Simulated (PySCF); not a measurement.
NICS in rings of unrelated molecules.

Definitions: NICS(0) = −σiso at the ring centroid; NICS(1) = −σiso and NICS(1)zz = −σzz at ±1 Å along the ring normal z. Level: GIAO PBE0/pcSseg-1 (PySCF, non-relativistic, gas phase) on the GFN2-xTB geometries, one conformer each. Atom numbers follow the mapped SMILES.

Problem. Order these rings by mean NICS(1)zz, lowest (most negative) first (ppm).
A. ring C4–C5–C6–C8–C9–C10 in `[O:1]=[CH:2][O:3][C@@H:4]1[CH2:5][C:6](=[O:7])[CH2:8][CH2:9][C:10]1=[O:11]`
B. ring P3–C5–C7 in `[CH2:1]=[CH:2][P@:3]1(=[O:4])[C:5]([F:6])=[C:7]1[SiH3:8]`
C. ring C6–C7–C8 in `[F:1][C:2]([F:3])([F:4])[O:5][C@@H:6]1[CH2:7][C@@H:8]1[S-:9]` (charge -1)
D. ring C7–C8–C9 in `[CH2:1]=[N:2][c:3]1[cH:4][cH:5][n:6]([C:7]2=[CH:8][C:9]2=[CH2:10])[cH:11]1`
E. ring P4–C6–C7 in `[CH3:1][CH2:2][CH2:3][P@@+:4]1([CH3:5])[CH:6]=[C:7]1[CH2:8][CH3:9]` (charge +1)
F. ring C5–C6–C7–C8–C9 in `[CH3:1][CH2:2][P@H+:3]([CH3:4])[C:5]1=[CH:6][CH2:7][CH2:8][CH2:9]1` (charge +1)
G. ring C2–N3–N4–C5–S10 in `[CH3:1][c:2]1[n:3][n:4][c:5]([C:6]([F:7])([F:8])[F:9])[s:10]1`

Solution. G (-26.5), C (-17.9), E (-16.0), D (-10.2), B (-8.0), F (-2.3), A (3.0).

```json
{"SMILES": "Cc1nnc(C(F)(F)F)s1", "ring": "5-membered ring with 2 N and S; formal bonds all aromatic", "NICS(0)": "-11.9", "NICS(1)": "-12.1", "NICS(1)zz": "-26.5", "HOMA": "0.70", "rms pucker (Å)": "0.00", "ring atoms with four or more neighbours": "0"}
{"SMILES": "FC(F)(F)O[C@@H]1C[C@@H]1[S-]", "ring": "3-membered carbocycle; formal bonds all single", "NICS(0)": "-38.3", "NICS(1)": "-8.5", "NICS(1)zz": "-17.9", "HOMA": "–", "rms pucker (Å)": "0.00", "ring atoms with four or more neighbours": "3"}
{"SMILES": "CCC[P@@+]1(C)C=C1CC", "ring": "3-membered ring with P; formal bonds 1 double, 2 single", "NICS(0)": "-24.2", "NICS(1)": "-10.1", "NICS(1)zz": "-16.0", "HOMA": "–", "rms pucker (Å)": "0.00", "ring atoms with four or more neighbours": "1"}
{"SMILES": "C=Nc1ccn(C2=CC2=C)c1", "ring": "3-membered carbocycle; formal bonds 1 double, 2 single", "NICS(0)": "-27.1", "NICS(1)": "-7.3", "NICS(1)zz": "-10.2", "HOMA": "0.13", "rms pucker (Å)": "0.00", "ring atoms with four or more neighbours": "0"}
{"SMILES": "C=C[P@]1(=O)C(F)=C1[SiH3]", "ring": "3-membered ring with P; formal bonds 1 double, 2 single", "NICS(0)": "-18.1", "NICS(1)": "-7.1", "NICS(1)zz": "-8.0", "HOMA": "–", "rms pucker (Å)": "0.00", "ring atoms with four or more neighbours": "1"}
{"SMILES": "CC[P@H+](C)C1=CCCC1", "ring": "5-membered carbocycle; formal bonds 1 double, 4 single", "NICS(0)": "-1.7", "NICS(1)": "-2.8", "NICS(1)zz": "-2.3", "HOMA": "–", "rms pucker (Å)": "0.09", "ring atoms with four or more neighbours": "3"}
{"SMILES": "O=CO[C@@H]1CC(=O)CCC1=O", "ring": "6-membered carbocycle; formal bonds all single", "NICS(0)": "1.5", "NICS(1)": "-0.8", "NICS(1)zz": "3.0", "HOMA": "–", "rms pucker (Å)": "0.22", "ring atoms with four or more neighbours": "4"}
```

NICS(0) gives another order. The isotropic NICS(1) gives another order. HOMA uses Krygowski's 1993 parameters; it is left out where a ring has a four-coordinate atom, a triple bond, no multiple bond or a kind of bond without parameters. NICS(1) and NICS(1)zz are means over the two faces.

Time and hardware: 7 timed runs behind this (PBE0/pcSseg-1 NMR shielding; inputs of 13 to 25 atoms) needed 23 s to 2.9 min of wall time each (median 54 s), on one thread of various Arm Neoverse and Intel Xeon processors (where recorded). Some hosts were shared with other jobs.
